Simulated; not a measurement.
Al(SMe2)Me3 (C5H15AlS). The state is a singlet with charge 0. Geometry PBE-D4/def2-SVP, basis def2-TZVP.

```json
{"run": "A", "HOMO (eV)": "-5.92", "LUMO (eV)": "-0.65"}
{"run": "B", "HOMO (eV)": "-5.67", "LUMO (eV)": "-0.92"}
{"run": "C", "HOMO (eV)": "-6.92", "LUMO (eV)": "0.06"}
{"run": "D", "HOMO (eV)": "-9.98", "LUMO (eV)": "3.16"}
{"run": "E", "HOMO (eV)": "-8.31", "LUMO (eV)": "1.10"}
{"run": "F", "HOMO (eV)": "-7.10", "LUMO (eV)": "0.23"}
```

**Question.** The runs used CAM-B3LYP, HF, PBE, PBE0, r2SCAN, r2SCAN0. Estimate which is which.

**Answer.** A r2SCAN (0 % exact exchange); B PBE (0 % exact exchange); C PBE0 (25 % exact exchange); D HF (100 % exact exchange); E CAM-B3LYP (range-separated); F r2SCAN0 (25 % exact exchange). Exact exchange lowers occupied and raises empty levels; among semilocal functionals meta-GGAs tend to open the gap a little, and such runs are hard to tell apart. The gap grows from 4.75 eV (PBE) to 13.14 eV (HF).

Run times: 6 timed runs behind this (inputs of 22 atoms) took 1.9 to 6 s of wall time each (median 2.5 s), on one NVIDIA H100 GPU, with 2 threads of AMD EPYC 7R13. For example: PBE-D4/def2-TZVP single point, 1.9 s. The hosts and some GPUs were shared with other jobs. The program was a development build.
